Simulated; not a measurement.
Reactions of `O[SiH2][SiH2]O`.

Isolated molecules relaxed with PBE0-D4/def2-TZVP; ΔE leaves out vibrations. CBS: MP2 limit from def2 TZ/QZ plus the TZ coupled-cluster correction, frozen cores. This one scheme is used for every species. Functionals use def2-TZVPP. B3LYP here is the variant with VWN-RPA as its local correlation; programs differ in this. Elements past krypton have def2 core potentials. For Ge, Te outer-core shells are correlated without core-valence functions, which leaves a few kJ/mol of doubt a bond. Scalar relativity is left out up to krypton. Each species was taken in one conformer, which may not be the lowest.

```json
{"reaction": "`O[SiH2][SiH2]O` + `COC(=N)Cl` → `O[SiH2][SiH2]Cl` + `COC(=N)O`", "ωB97M-V (kcal/mol)": "-14.7", "B3LYP-D4 (kcal/mol)": "-13.7", "CCSD(T)/CBS(def2) (kcal/mol)": "-13.5"}
{"reaction": "`O[SiH2][SiH2]O` + `O=CO` → `O=CO[SiH2][SiH2]O` + H₂O", "ωB97M-V (kcal/mol)": "-2.5", "B3LYP-D4 (kcal/mol)": "-2.9", "CCSD(T)/CBS(def2) (kcal/mol)": "-3.7"}
{"reaction": "`O[SiH2][SiH2]O` + H–F → `O[SiH2][SiH2]F` + H₂O", "ωB97M-V (kcal/mol)": "-9.5", "B3LYP-D4 (kcal/mol)": "-9.9", "CCSD(T)/CBS(def2) (kcal/mol)": "-9.7"}
{"reaction": "`O[SiH2][SiH2]O` + `[SiH3][TeH]` → `O[SiH2][TeH]` + `O[SiH2][SiH3]`", "ωB97M-V (kcal/mol)": "-2.9", "B3LYP-D4 (kcal/mol)": "-3.0", "CCSD(T)/CBS(def2) (kcal/mol)": "-3.1"}
{"reaction": "`O[SiH2][SiH2]O` + `O=CC[SiH3]` → `O[SiH2][SiH3]` + `O=CC[SiH2]O`", "ωB97M-V (kcal/mol)": "-6.0", "B3LYP-D4 (kcal/mol)": "-6.2", "CCSD(T)/CBS(def2) (kcal/mol)": "-5.9"}
{"reaction": "`O[SiH2][SiH2]O` + `[CH3][AlH][SiH2]F` → `O[SiH2][SiH2][SiH2]F` + `[CH3][AlH][OH]`", "ωB97M-V (kcal/mol)": "-18.6", "B3LYP-D4 (kcal/mol)": "-18.5", "CCSD(T)/CBS(def2) (kcal/mol)": "-18.5"}
{"reaction": "`O[SiH2][SiH2]O` + `N[SiH](O)Cl` → `O[SiH2]N[SiH](O)Cl` + `O[SiH3]`", "ωB97M-V (kcal/mol)": "-21.4", "B3LYP-D4 (kcal/mol)": "-20.0", "CCSD(T)/CBS(def2) (kcal/mol)": "-20.8"}
{"reaction": "`O[SiH2][SiH2]O` + `[BH2][Zn][SiH3]` → `O[SiH2][Zn][SiH3]` + `B[SiH2]O`", "ωB97M-V (kcal/mol)": "-4.4", "B3LYP-D4 (kcal/mol)": "-4.9", "CCSD(T)/CBS(def2) (kcal/mol)": "-4.2"}
{"reaction": "`O[SiH2][SiH2]O` + `COB(O)S` → `O[SiH2][SiH](O)S` + `COBO`", "ωB97M-V (kcal/mol)": "-4.1", "B3LYP-D4 (kcal/mol)": "-4.6", "CCSD(T)/CBS(def2) (kcal/mol)": "-4.2"}
{"reaction": "`O[SiH2][SiH2]O` + `[OH][GeH3]` → `O[SiH2][O][GeH3]` + `O[SiH3]`", "ωB97M-V (kcal/mol)": "-34.6", "B3LYP-D4 (kcal/mol)": "-33.5", "CCSD(T)/CBS(def2) (kcal/mol)": "-34.4"}
```

Largest T1 diagnostic: 0.016, for `O=CO`.

Wall times of runs on species here (2 to 12 atoms): PBE0-D4/def2-TZVPP single point (28 runs), 0.15 to 6.5 s each on 2 to 4 threads, plus one NVIDIA H100 GPU for 2 of the runs; B97M-V/def2-TZVPP single point (20 runs), 0.45 to 15 s each on 2 to 4 threads; PBE0-D4/def2-TZVP relaxation (28 runs), 0.76 s to 1.9 min each on 2 to 4 threads, plus one NVIDIA H100 GPU for 3 of the runs; PBE0-D4/def2-TZVP vibrational analysis (20 runs), 0.8 s to 3.1 min each on 2 to 4 threads. They ran on various AMD EPYC, Arm Neoverse and Intel Xeon processors (where recorded). Some hosts and some GPUs were shared with other jobs. The program was a development build.
